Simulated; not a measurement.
Input file:

```yaml
crystal:
  periodic: [false, false, false]
  atoms:
    - { symbol: Mo, position_ang: [-0.137254, -0.137152, -0.053434] }
    - { symbol: Cl, position_ang: [-0.039597, -0.034112, 2.247179] }
    - { symbol: Cl, position_ang: [2.165793, -0.175353, -0.230279] }
    - { symbol: Cl, position_ang: [-0.192249, 2.165548, -0.247777] }
    - { symbol: Cl, position_ang: [-2.452984, -0.159182, -0.012574] }
    - { symbol: Cl, position_ang: [-0.154123, -2.452725, -0.011986] }
    - { symbol: F, position_ang: [-0.213256, -0.223183, -1.923778] }
    - { symbol: H, position_ang: [1.60696, 1.678072, 1.31887] }
    - { symbol: H, position_ang: [1.76931, 1.788889, 2.01578] }
basis:
  gaussian: { orbitals: def2-SVP }
hamiltonian:
  xc: pbe
relax:
  f_tol: 0.03
  max_steps: 50
```

Launched with:

```bash
$ dft run input.yaml --threads 4 --pin off --max-ram 5120MiB --backend cpu --events-out ev --progress --plain --runs-dir out
```

Hardware: 4 threads of Arm Neoverse V2, with other jobs on the host.

Q: Roughly how long does this run take, and how much memory?

A: 29 s, with a peak of 0.25 GiB, for 9 ionic steps.
